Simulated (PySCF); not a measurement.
ClGaH4O, neutral, multiplicity 1. Atoms are numbered in the order given.

```xyz
7

Ga     0.6871    -0.2410    -0.0038
H      1.1440    -1.1668     1.1610
H      1.5537     0.3786    -1.1493
Cl    -1.4445    -0.4785    -0.5502
O      0.1226     1.5641     1.0060
H     -0.8407     1.5175     0.8672
H      0.4176     2.3630     0.5461
```

The structure is a stationary point at ωB97X-D3(BJ)/def2-SVP.

The numbers are results of ωB97X-D3(BJ)/def2-SVP run with PySCF, not measurements.

Frequencies are harmonic and unscaled.

Problem. Estimate the vibrational spectrum. (Estimate from the structure and the level; the computed values follow.)

Solution. 
```
mode  ν (cm⁻¹)  IR (km/mol)  Raman (Å⁴/amu)  depolarisation  moving atoms (share of kinetic energy)
----  --------  -----------  --------------  --------------  --------------------------------------
1          154         17.0             0.6            0.71        O 45 %, Cl 26 %, Ga 16 %, H 13 %
2          215         60.3             1.9            0.74                                  H 97 %
3          305         28.7             0.2            0.52                         O 65 %, Ga 22 %
4          390         49.3             4.3            0.22                Cl 59 %, Ga 25 %, H 10 %
5          409         50.2             8.2            0.70                                  H 88 %
6          504         31.3            11.8            0.75                                  H 95 %
7          588        310.1             3.5            0.68                          H 83 %, O 14 %
8          639          4.3             7.8            0.75                                  H 92 %
9          728        198.3             7.1            0.75                                  H 95 %
10         770        201.1            12.7            0.67                                  H 97 %
11        1617         75.6             3.8            0.75                                  H 93 %
12        2017        205.9           122.6            0.21                                  H 99 %
13        2051        154.4           164.2            0.17                                  H 99 %
14        3750         87.7            47.0            0.07                                  H 95 %
15        3890        150.5            36.1            0.43                                  H 93 %
```
